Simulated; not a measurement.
Cu(NCMe)(OtBu) (C₆H₁₂CuNO), relaxed as a singlet with RKS PBE-D4/def2-SVP, starting from the GFN2-xTB geometry. Force threshold 0.03 eV/Å.

The relaxation made no stability test and no search for a lower SCF solution.

Start:

Cartesian coordinates in Å:
```
Cu 0.7027 0.3498 1.0161
N 0.3517 0.2405 2.6630
C 0.1144 0.1693 3.7922
C -0.2009 0.0704 5.1818
H -0.1560 1.0570 5.6433
H 0.5106 -0.5905 5.6773
H -1.2067 -0.3342 5.2988
O 0.9901 0.4313 -0.6594
C 0.2177 0.0450 -1.7497
C -1.1272 0.7960 -1.7565
C 0.9934 0.3879 -3.0329
C -0.0530 -1.4710 -1.7123
H -1.7221 0.5107 -2.6205
H -1.6847 0.5662 -0.8488
H -0.9476 1.8683 -1.7867
H 1.1911 1.4562 -3.0652
H 0.4249 0.1020 -3.9142
H 1.9454 -0.1365 -3.0349
H -0.5989 -1.7282 -0.8049
H 0.8910 -2.0116 -1.7094
H -0.6359 -1.7787 -2.5770
```

```tsv
step	energy (eV)	largest force component (eV/Å)	SCF passes
1	-54563.5420	1.710	24
2	-54563.7804	1.441	25
3	-54563.8609	0.512	25
4 (rejected)	-54563.8608	0.436	24
5	-54563.8727	0.071	25
6	-54563.8750	0.042	24
7	-54563.8759	0.036	24
8	-54563.8761	0.011	25
```

Force components are those of the run's own axes.

End:

```xyz
21

Cu    0.620    0.313    0.974
N     0.298    0.219    2.740
C     0.074    0.153    3.891
C    -0.206    0.070    5.311
H    -0.149    1.074    5.779
H     0.525   -0.594    5.816
H    -1.224   -0.337    5.480
O     1.047    0.458   -0.754
C     0.230    0.049   -1.821
C    -1.113    0.809   -1.793
C     0.989    0.382   -3.121
C    -0.033   -1.470   -1.745
H    -1.768    0.561   -2.655
H    -1.662    0.563   -0.858
H    -0.923    1.902   -1.796
H     1.196    1.470   -3.163
H     0.419    0.093   -4.029
H     1.963   -0.147   -3.129
H    -0.586   -1.706   -0.810
H     0.932   -2.014   -1.715
H    -0.627   -1.848   -2.604
```

By distances, no bond broke or formed. The bond that changes most is Cu1–N2, from 1.69 to 1.80 Å (atoms count from 1).

No frequencies were taken in this run, so the end may be a saddle point.

It took 25 s on 4 threads of Arm Neoverse V1 on a shared host.
